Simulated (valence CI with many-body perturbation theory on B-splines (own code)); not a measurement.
**Valence orbitals of Th XIX**

Level of theory: configuration interaction combined with many-body perturbation theory (CI+MBPT): four valence electrons over a frozen Dirac-Fock core [Xe] 4f14, a basis of 7 s, 7 p, 8 d, 6 f, 4 g, 1 h functions for each j, with the one-electron correlation potential Σ1 (screened to all orders), the two-electron term Σ2, the three-electron term Σ3, Breit, model QED; selected single and double excitations, second order for the rest, scaled by the run's own slope (own B-spline code, finite nucleus).

No measured levels were compared; by estimate terms of the open shell hold to 2 to 4 % of their energy, and close levels can change places. Excitations out of the core, of the other parity, are not computed and may begin above about 71.3 eV (a cautious bound); beyond it only levels of the ground parity were kept, without lifetimes.

These are the spectroscopic orbitals of the CI (the correlating ones are not listed), shaped by the core and the other valence electrons. h is the expectation value of the core's Dirac-Fock operator, without the valence repulsion; Σ1 is computed up to l = 3 at one energy for each symmetry, that of its lowest orbital but kept below the first core excitation, so for empty shells it is not the orbital's own correlation shift; Breit and QED include the response of the core.

| Orbital | h (hartree) | Σ1 (cm⁻¹) | Breit (cm⁻¹) | QED (cm⁻¹) | ⟨r⟩ (bohr) |
| --- | --- | --- | --- | --- | --- |
| 6s1/2 | -14.299 | -13509 | 1752 | 1583 | 1.242 |
| 7s1/2 | -9.1323 | -4979 | 891 | 796 | 1.950 |
| 8s1/2 | -6.362 | -2523 | 506 | 458 | 2.814 |
| 6p1/2 | -13.286 | -11967 | 2653 | 102 | 1.303 |
| 7p1/2 | -8.601 | -4778 | 1391 | 54.5 | 2.035 |
| 8p1/2 | -6.047 | -2501 | 801 | 32.3 | 2.927 |
| 6p3/2 | -12.509 | -9185 | 1254 | 193 | 1.392 |
| 7p3/2 | -8.1982 | -3924 | 682 | 105 | 2.140 |
| 8p3/2 | -5.8093 | -2114 | 464 | 63.0 | 3.050 |
| 5d3/2 | -18.624 | -17891 | 2228 | -414 | 0.8261 |
| 6d3/2 | -10.91 | -7090 | 922 | -119 | 1.510 |
| 7d3/2 | -7.3306 | -3427 | 498 | -61.3 | 2.321 |
| 5d5/2 | -18.279 | -16689 | 1101 | -235 | 0.8449 |
| 6d5/2 | -10.762 | -6977 | 514 | -55.1 | 1.533 |
| 7d5/2 | -7.25 | -3404 | 291 | -27.7 | 2.349 |
| 5f5/2 | -13.936 | -26627 | -2.0 | -264 | 0.9863 |
| 6f5/2 | -8.8596 | -7707 | 68.3 | -103 | 1.756 |
| 5f7/2 | -13.866 | -23872 | -402 | -213 | 0.9941 |
| 6f7/2 | -8.8228 | -7280 | -116 | -80.8 | 1.764 |
| 5g7/2 | -10.199 |  | -245 | -76.5 | 1.241 |
| 5g9/2 | -10.2 |  | -309 | -71.2 | 1.241 |

Among the shells of the start configuration 5d4, Σ1 is largest in size for 5d3/2, where it is 0.44 % of h.

Lowest root of each symmetry, sizes in configuration state functions:

```tsv
J	Parity	Roots	Reference	Variational	Second order	Change by selected CI (cm⁻¹)	Change by second order (cm⁻¹)
0	even	8	48	10703	91438	-4412	-2
1	even	12	102	24244	255769	-3483	-5
2	even	19	163	31988	430821	-3858	-9
3	even	15	165	31994	484796	-4196	-13
4	even	14	166	31560	512094	-4299	-11
5	even	7	126	29683	362764	-3885	-11
6	even	4	96	22341	298476	-4075	-11
0	odd	9	44	15405	87975	-6674	-4
1	odd	22	124	31998	246905	-8575	-11
2	odd	31	171	31989	378426	-6555	-46
3	odd	33	176	31680	486019	-6354	-74
4	odd	31	151	31358	508615	-6193	-68
5	odd	23	109	31998	426865	-6118	-38
6	odd	17	64	31998	363288	-5514	-26
7	odd	10	31	28882	252055	-6226	-7
8	odd	5	12	17594	162501	-6345	-6
9	odd	1	2	7204	86808	-7386	-8
```

Run time: the run behind this took 5.2 min of wall time on one thread of Intel Xeon at 2.3 GHz. The host was shared, so the time is rough.
